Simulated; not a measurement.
Program: an electronic-structure code.

Input:

```yaml
crystal:
  periodic: [false, false, false]
  atoms:
    - { symbol: Al, position_ang: [-0.4945, -0.457361, 0.056284] }
    - { symbol: O, position_ang: [-0.969139, -0.552677, 1.660428] }
    - { symbol: Si, position_ang: [-1.528944, -0.78285, 3.169496] }
    - { symbol: H, position_ang: [-2.823386, -1.489164, 3.142197] }
    - { symbol: H, position_ang: [-0.571955, -1.583841, 3.956528] }
    - { symbol: H, position_ang: [-1.713134, 0.520148, 3.839185] }
    - { symbol: O, position_ang: [1.033663, -0.92922, -0.435532] }
    - { symbol: Si, position_ang: [2.467205, -1.356227, -1.07264] }
    - { symbol: H, position_ang: [2.288784, -2.410975, -2.088025] }
    - { symbol: H, position_ang: [3.110621, -0.189518, -1.708134] }
    - { symbol: H, position_ang: [3.362747, -1.864117, -0.015901] }
    - { symbol: Cl, position_ang: [-1.970966, -0.122932, -1.404872] }
    - { symbol: Si, position_ang: [-0.077523, 3.03142, 0.848241] }
    - { symbol: H, position_ang: [-1.480977, 3.188153, 1.24875] }
    - { symbol: H, position_ang: [0.815839, 3.06705, 2.014418] }
    - { symbol: H, position_ang: [0.310895, 4.035891, -0.151061] }
    - { symbol: H, position_ang: [0.07447, 1.69542, 0.210437] }
basis:
  gaussian: { orbitals: "6-31G*" }
hamiltonian:
  xc: hf
neb:
  order_check: false
  images: 5
  f_tol: 0.05
  max_iterations: 8
  final_atoms:
    - { symbol: Al, position_ang: [-0.18195695, 0.480136, 0.21411652] }
    - { symbol: O, position_ang: [-0.37895341, -0.43617205, 1.95157359] }
    - { symbol: Si, position_ang: [-1.70785291, -0.71312416, 3.0033811] }
    - { symbol: H, position_ang: [-2.37052882, -1.95791245, 2.610013] }
    - { symbol: H, position_ang: [-1.1381969, -0.83077191, 4.35061918] }
    - { symbol: H, position_ang: [-2.55694086, 0.46441866, 2.85457363] }
    - { symbol: O, position_ang: [1.21391954, -0.42728977, -0.20418034] }
    - { symbol: Si, position_ang: [2.34398437, -1.04961148, -1.19045783] }
    - { symbol: H, position_ang: [1.74385093, -1.9340681, -2.20952014] }
    - { symbol: H, position_ang: [3.09374966, 0.01773819, -1.88541788] }
    - { symbol: H, position_ang: [3.30409818, -1.84679355, -0.39721181] }
    - { symbol: Cl, position_ang: [-2.00759769, -0.15871271, -0.74564805] }
    - { symbol: Si, position_ang: [-0.00343646, 2.89678498, 0.64747295] }
    - { symbol: H, position_ang: [-1.20173933, 3.4230638, 1.35080596] }
    - { symbol: H, position_ang: [1.16353247, 3.2156582, 1.51095644] }
    - { symbol: H, position_ang: [0.15157017, 3.68736275, -0.59741569] }
    - { symbol: H, position_ang: [0.36619801, -1.0315064, 2.00613838] }
  initial_path:
    images:
      - { positions_ang: [[-0.4945, -0.457361, 0.056284], [-0.969139, -0.552677, 1.660428], [-1.528944, -0.78285, 3.169496], [-2.823386, -1.489164, 3.142197], [-0.571955, -1.583841, 3.956528], [-1.713134, 0.520148, 3.839185], [1.033663, -0.92922, -0.435532], [2.467205, -1.356227, -1.07264], [2.288784, -2.410975, -2.088025], [3.110621, -0.189518, -1.708134], [3.362747, -1.864117, -0.015901], [-1.970966, -0.122932, -1.404872], [-0.077523, 3.03142, 0.848241], [-1.480977, 3.188153, 1.24875], [0.815839, 3.06705, 2.014418], [0.310895, 4.035891, -0.151061], [0.07447, 1.69542, 0.210437]] }
      - { positions_ang: [[-0.32690516, -0.30545352, 0.03731273], [-0.64636811, -0.36961679, 1.8167353], [-1.45608486, -0.66852284, 3.14198966], [-2.61986506, -1.42375604, 2.86785315], [-0.6596991, -1.44489386, 4.0578475], [-1.81635591, 0.60030205, 3.73101693], [1.20684331, -0.6084604, -0.58502124], [2.45518718, -1.34534809, -1.16290402], [2.03511312, -2.38020675, -2.02993984], [3.21645988, -0.44110545, -1.9188714], [3.27574333, -1.87223686, -0.06928242], [-1.95319757, -0.0963422, -1.31121959], [-0.17738591, 2.83912401, 0.84081796], [-1.56800471, 3.08081395, 1.00289649], [0.48715219, 2.88499282, 2.09952149], [0.39588118, 3.80626777, -0.04791487], [-0.01481381, 1.5436422, 0.79896116]] }
      - { positions_ang: [[-0.15931031, -0.15354604, 0.01834147], [-0.32359722, -0.18655658, 1.9730426], [-1.38322572, -0.55419567, 3.11448333], [-2.41634413, -1.35834809, 2.5935093], [-0.7474432, -1.30594671, 4.159167], [-1.91957782, 0.6804561, 3.62284885], [1.38002362, -0.28770079, -0.73451048], [2.44316936, -1.33446918, -1.25316803], [1.78144225, -2.34943851, -1.97185468], [3.32229877, -0.6926929, -2.1296088], [3.18873967, -1.88035672, -0.12266384], [-1.93542915, -0.0697524, -1.21756717], [-0.27724882, 2.64682802, 0.83339492], [-1.65503241, 2.9734749, 0.75704297], [0.15846538, 2.70293565, 2.18462497], [0.48086736, 3.57664454, 0.05523127], [-0.10409761, 1.3918644, 1.38748532]] }
      - { positions_ang: [[0.00828453, -0.00163856, -0.0006298], [-0.00082633, -0.00349637, 2.1293499], [-1.31036658, -0.43986851, 3.08697699], [-2.21282319, -1.29294013, 2.31916545], [-0.83518731, -1.16699957, 4.26048649], [-2.02279973, 0.76061014, 3.51468078], [1.55320392, 0.03305881, -0.88399972], [2.43115154, -1.32359027, -1.34343205], [1.52777137, -2.31867026, -1.91376952], [3.42813765, -0.94428035, -2.3403462], [3.101736, -1.88847658, -0.17604526], [-1.91766072, -0.0431626, -1.12391476], [-0.37711173, 2.45453203, 0.82597188], [-1.74206012, 2.86613584, 0.51118946], [-0.17022143, 2.52087847, 2.26972846], [0.56585354, 3.34702131, 0.1583774], [-0.19338142, 1.2400866, 1.97600948]] }
      - { positions_ang: [[-0.0551293, 0.15895296, 0.07095231], [-0.12686869, -0.1477216, 2.07009113], [-1.44286202, -0.53095373, 3.0591117], [-2.26539173, -1.51459757, 2.41611463], [-0.9361905, -1.05492368, 4.29053072], [-2.20084677, 0.66187965, 3.29464506], [1.44010913, -0.12039072, -0.65739326], [2.40209582, -1.23226401, -1.29244064], [1.59979789, -2.19046954, -2.01235306], [3.31667499, -0.6236075, -2.18870342], [3.16919006, -1.87458224, -0.24976745], [-1.94763971, -0.0816793, -0.99782585], [-0.25255331, 2.60194968, 0.76647224], [-1.56195319, 3.0517785, 0.79106163], [0.2743632, 2.75247172, 2.01680445], [0.42775909, 3.46046845, -0.09355363], [-0.00685494, 0.48288893, 1.98605244]] }
      - { positions_ang: [[-0.11854312, 0.31954448, 0.14253441], [-0.25291105, -0.29194682, 2.01083236], [-1.57535747, -0.62203894, 3.0312464], [-2.31796028, -1.73625501, 2.51306382], [-1.0371937, -0.9428478, 4.32057495], [-2.37889381, 0.56314915, 3.07460935], [1.32701433, -0.27384024, -0.4307868], [2.3730401, -1.14093774, -1.24144924], [1.67182441, -2.06226882, -2.1109366], [3.20521232, -0.30293465, -2.03706065], [3.23664412, -1.8606879, -0.32348963], [-1.9776187, -0.12019601, -0.87173695], [-0.12799489, 2.74936733, 0.70697259], [-1.38184626, 3.23742115, 1.07093379], [0.71894784, 2.98406496, 1.76388045], [0.28966463, 3.5739156, -0.34548466], [0.17967153, -0.27430874, 1.99609541]] }
      - { positions_ang: [[-0.18195695, 0.480136, 0.21411652], [-0.37895341, -0.43617205, 1.95157359], [-1.70785291, -0.71312416, 3.0033811], [-2.37052882, -1.95791245, 2.610013], [-1.1381969, -0.83077191, 4.35061918], [-2.55694086, 0.46441866, 2.85457363], [1.21391954, -0.42728977, -0.20418034], [2.34398437, -1.04961148, -1.19045783], [1.74385093, -1.9340681, -2.20952014], [3.09374966, 0.01773819, -1.88541788], [3.30409818, -1.84679355, -0.39721181], [-2.00759769, -0.15871271, -0.74564805], [-0.00343646, 2.89678498, 0.64747295], [-1.20173933, 3.4230638, 1.35080596], [1.16353247, 3.2156582, 1.51095644], [0.15157017, 3.68736275, -0.59741569], [0.36619801, -1.0315064, 2.00613838]] }
  n_images: 5
```

Command:

```bash
$ dft run input.yaml --threads 4 --pin off --max-ram 5120MiB --backend cpu --events-out ev --progress --plain --runs-dir out
```

**Question.** What happens when this is run?

**Answer.** The input was rejected before any iteration.

```
Error: YAML parse error: error: line 57 column 3: unknown field `n_images`, expected one of images, spring, climbing, order_check, relax_end_points, f_tol, exx_force_gate, max_iterations, max_displacement, density_extrapolation, optimiser, initial_path, freeze_fraction, magnetization_jump, magnetization_bend, levels_near_fermi, parallel_images, constraints, final_atoms
  --> <input>:57:3
   |
55 |       - { positions_ang: [[-0.11854312, 0.31954448, 0.14253441], [-…
56 |       - { positions_ang: [[-0.18195695, 0.480136, 0.21411652], [-0.…
57 |   n_images: 5
   |   ^ unknown field `n_images`, expected one of images, spring, climbing, order_check, relax_end_points, f_tol, exx_force_gate, max_iterations, max_displacement, density_extrapolation, optimiser, initial_path, freeze_fraction, magnetization_jump, magnetization_bend, levels_near_fermi, parallel_images, constraints, final_atoms
```

Timing: the run behind this (17 atoms in its input) lasted 0.03 s of wall time on 4 threads of Arm Neoverse V2. The host was shared, so the time is rough. The program was a development build.
